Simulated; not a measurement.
Reaction (ligand exchange at the Si–O bond): `CO[SiH2]F` + `BO` → `BO[SiH2]F` + CH₃OH

Isolated molecules relaxed with PBE0-D4/def2-TZVP; ΔE leaves out vibrations. CCSD(T)/CBS adds triple-zeta CCSD(T) − MP2 to the extrapolated MP2 energy (def2 sets, frozen cores). This one scheme is used for every species. Functionals use def2-TZVPP. B3LYP here is the variant with VWN-RPA as its local correlation; programs differ in this. HSE06 is defined as in plane-wave codes. One conformer a species, not always the lowest.

```csv
level,ΔE (eV)
LDA (SPW92),0.21
B3LYP-D4,0.14
HSE06-D4,0.15
ωB97X-V,0.14
r2SCAN0,0.13
LC-ωPBE,0.15
RPA@PBE/def2-TZVPP,0.14
CCSD/def2-SVP,0.19
```

(1) What does CCSD(T)/CBS give? (Estimate.)

(2) What do rigid-rotor, harmonic-oscillator terms from PBE0-D4/def2-TZVP frequencies (298.15 K, 1 bar) make of the CCSD(T)/CBS value? (Best estimate.)

Largest T1 diagnostic among the species: 0.014.

Answers

(1) Computed: +0.12 eV. The listed levels differ from it by 0.09, 0.02, 0.03, 0.02, 0.01, 0.03, 0.02, 0.07 eV.

(2) Computed: ΔZPE = -0.02 eV, ΔH = +0.11 eV, ΔS = 3 J/(mol·K), ΔG = +0.10 eV.

From BLYP to BHLYP (50 % exact exchange), in def2-TZVPP and without D4, ΔE moves by −0.05 eV. At CCSD(T), def2-SVP lies +0.09 eV from the extrapolated value and def2-TZVPP +0.02 eV. Leaving LDA and LC-ωPBE aside and taking each functional with its dispersion term where it has one, the values, not all of them listed here, spread over 0.06 eV, from BHLYP-D4 to PBE-D4. LDA lies +0.04 eV from PBE without D4.

CCSD(T)/CBS has its own doubt, a few kJ/mol and more with outer-core shells, so smaller differences from it don't rank the levels.

Wall times of runs on species here (5 to 9 atoms): HSE06-D4/def2-TZVPP single point, 0.86 s; BHLYP-D4/def2-TZVPP single point (4 runs), 0.66 to 3.4 s each; PBE0-D4/def2-TZVPP single point (4 runs), 0.65 to 3.1 s each; B3LYP-D4/def2-TZVPP single point (4 runs), 0.85 to 4.8 s each; PBE0-D4/def2-TZVP relaxation (4 runs), 3.9 to 33 s each; PBE0-D4/def2-TZVP vibrational analysis (4 runs), 13 s to 2.1 min each. They ran on 2 threads of Arm Neoverse V1 (where recorded). Some hosts were shared, and the program was a development build.
